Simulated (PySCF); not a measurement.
All values below come from B3LYP-D3(BJ)/def2-TZVP // BP86-D3(BJ)/def2-SVP run with PySCF. Isolated molecules, 0 K electronic values unless said otherwise. One relaxed conformer stands for a flexible species; it need not be the lowest. B3LYP has the VWN-RPA correlation part, as in Gaussian. 

Reference species: [Hf(OCH3)4] (neutral, multiplicity 1).

```json
{
 "coordination_number": "4",
 "HOMO–LUMO gap": "7.21 eV"
}
```

Changed species: [Hf(OH)(OCH3)3] (3 of 4 OH replaced by OCH3; the reference has 4 of 4 OH replaced by OCH3).

Question: Predict the effect on the coordination number and HOMO–LUMO gap.

Answer: the coordination number hardly moves; the HOMO–LUMO gap falls by 0.06 eV, to 7.15 eV.
